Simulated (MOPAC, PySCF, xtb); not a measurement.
Complex: HF (SMILES F) (first 2 atoms) with CHF3 (SMILES FC(F)F); geometry from B3LYP-D3(BJ)/def2-TZVP, rigid monomers moved along the line of their centres of mass till H2···F3 is 2.84 Å.
(charge 0, multiplicity 1):
```
atom    x (Å)    y (Å)    z (Å)
----  -------  -------  -------
F      0.2502   0.2326  -0.1442
H     -0.0247   0.9142   0.4229
F     -0.2100   1.1013   3.2507
C      0.1743  -0.0738   3.8155
F     -0.8656  -0.5570   4.4988
F      1.1680   0.1889   4.6669
H      0.4924  -0.7670   3.0382
```

Interaction energies are E(AB) − E(A) − E(B) at the monomers' geometry in the complex; basis-set methods are counterpoise corrected.

Rows in 6-31G* carry no dispersion term and start afresh at each structure (6-31G* with six Cartesian d functions). The state that PM3 reach isn't checked.

Codes used: MOPAC for PM3 (differences of heats of formation); PySCF for 6-31G* rows; xtb for the GFN methods. Each number belongs to the level named beside it.

Problem. One of these levels gives -5.3 kJ/mol for the interaction energy. Name it.
A) GFN2-xTB
B) HF/6-31G*
C) PM3

Solution. B, HF/6-31G*. The others give -2.6 (PM3), -7.2 (GFN2-xTB)
